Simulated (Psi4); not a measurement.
The Psi4 input:
```
memory 2 GB

molecule {
0 3
Sb   -0.00000000   -0.00000000   -1.35280165
Sb    0.00000000    0.00000000    1.35280165
}

set {
  basis sto-3g
  reference uks
  scf_type pk
  puream true
  d_convergence 1e-8
  dft_radial_points 99
  dft_spherical_points 590
}

energy('b3lyp')
print_variables()
```

Task: What does this run give for the number of basis functions, nuclear repulsion energy, dipole moment?

Result: 
The number of basis functions comes out as 54 and the nuclear repulsion energy is 508.7183 Eh. The dipole moment is 0.00 D.

None of these values hinges on the electronic state: the basis set and the atoms fix the first, the nuclear charges and positions the second, and the dipole of a neutral homonuclear diatomic vanishes by symmetry. The input asks for a triplet, which is an excited state of Sb2; its ground state is a singlet.
